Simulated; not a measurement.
Yb+, configuration [Kr] 4d10 4f14 5s1 5p6 6s2 (not the ground configuration).

Method: scalar-relativistic Kohn-Sham, exchange-only B88, spin-polarised, spherical densities, point nucleus; open shells are filled with parallel spins first (spin-orbit coupling, left out, can overturn this in heavy ions); computed with a radial shooting solver on a logarithmic mesh with Libxc functionals.

Energy parts (eV):
| part | energy |
|---|---|
| total | -382449.39 |
| kinetic | 416946.58 |
| electron-nucleus | -940813.67 |
| Hartree | 149294.11 |
| exchange | -7876.41 |

Orbitals (lengths in bohr, moments of r in powers of bohr; r(max) is where P^2 peaks):
orbital  occ.  eigenvalue (eV)   r(max)
1s up       1        -61265.34  0.01237
1s down     1        -61265.22  0.01237
2s up       1        -10389.92  0.07057
2s down     1        -10389.84  0.07057
2p up       3        -9158.086  0.05755
2p down     3        -9158.008  0.05755
3s up       1        -2350.556   0.1994
3s down     1        -2350.487   0.1994
3p up       3        -1979.323   0.1966
3p down     3        -1979.252   0.1966
3d up       5        -1527.576   0.1602
3d down     5        -1527.504   0.1602
4s up       1        -471.8581   0.4551
4s down     1        -471.7220   0.4551
4p up       3        -350.1041   0.4763
4p down     3        -349.9452   0.4764
4d up       5        -189.9463   0.4911
4d down     5        -189.7160   0.4911
4f up       7         -15.0470   0.4838
4f down     7         -14.5699   0.4832
5s up       1         -67.1285    1.067
5s down     0         -66.0247    1.066
5p up       3         -38.8937    1.219
5p down     3         -37.9263    1.222
5d up       0          -8.6841    1.768
5d down     0          -8.3068    1.808
6s up       1         -10.2763    2.903
6s down     1         -10.2047    2.920
6p up       0          -5.9703    3.761
6p down     0          -5.9310    3.788

The highest occupied level is 6s down at -10.205 eV. The configuration is held as typed, so some empty levels lie below it. Spin moment in Bohr magnetons: 1. The density falls to 0.001 e/bohr^3 at r = 4.68 bohr. Summed over all electrons, <r^2> = 58.32 bohr^2, which gives a Langevin (diamagnetic) susceptibility term of -46.2 x 10^-6 cm^3/mol.

Cost: the calculation behind this took 0.3 s of wall time on one thread (processor not recorded).
